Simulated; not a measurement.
`C=C(Br)BC` + H₂ → `C=CBr` + `BC`  (hydrogenolysis of a C–B bond)

Gas-phase electronic energies from the program, PBE0-D4/def2-TZVP geometries. CBS: MP2 limit from def2 TZ/QZ plus the TZ coupled-cluster correction, frozen cores. This one scheme is used for every species. Functionals use def2-TZVPP. B3LYP here is the variant with VWN-RPA as its local correlation; programs differ in this. For Br outer-core shells are correlated without core-valence functions, which leaves a few kJ/mol of doubt a bond. Scalar relativity is left out up to krypton. One conformer a species, not always the lowest.

(1) Is it downhill or uphill in electronic energy at CCSD(T)/CBS, and by how much? (Best estimate.)

(2) What do these levels give: revPBE-D4, B97M-V, B3LYP-D4, r2SCANh-D4, PBE-QIDH, PBE, r2SCANh, BHLYP, MP2/def2-SVP, SCS-MP2/def2-TZVPP, HF/CBS(def2), MP2/CBS(def2)? (Best estimate.)

Largest T1 diagnostic among the species: 0.010.

## Answers

(1) Computed: Uphill: ΔE = +21.1 kJ/mol.

(2) The calculation gave: revPBE-D4 30.4, B97M-V 20.8, B3LYP-D4 19.9, r2SCANh-D4 22.5, PBE-QIDH 17.5, PBE 18.2, r2SCANh 20.1, BHLYP 3.2, MP2/def2-SVP 21.6, SCS-MP2/def2-TZVPP 16.6, HF/CBS(def2) -11.1, MP2/CBS(def2) 28.2 kJ/mol.

From PBE to PBE0 (25 % exact exchange), in def2-TZVPP and without D4, ΔE moves by −4.6 kJ/mol. In def2-TZVPP, CCSD(T) changes the Hartree–Fock value by +28.9 kJ/mol (the triples alone add +6.9 kJ/mol) and MP2 changes it by +36.0 kJ/mol. Leaving LDA and LC-ωPBE aside and taking each functional with its dispersion term where it has one, the values, not all of them listed here, spread over 17.0 kJ/mol, from B2PLYP to revPBE-D4. LDA lies +13.4 kJ/mol from PBE without D4.

Wall times of runs on species here (2 to 11 atoms): revPBE-D4/def2-TZVPP single point (4 runs), 0.1 to 1.8 s each; PBE-D4/def2-TZVPP single point (4 runs), 0.1 to 2.2 s each; B97M-V/def2-TZVPP single point (4 runs), 0.15 to 5.5 s each; PBE0-D4/def2-TZVP vibrational analysis (4 runs), 0.15 s to 2.3 min each. They ran on 2 to 4 threads of Arm Neoverse V2 or virtual AMD Turin (where recorded). Some hosts were shared, so the times are rough. The program was a development build.
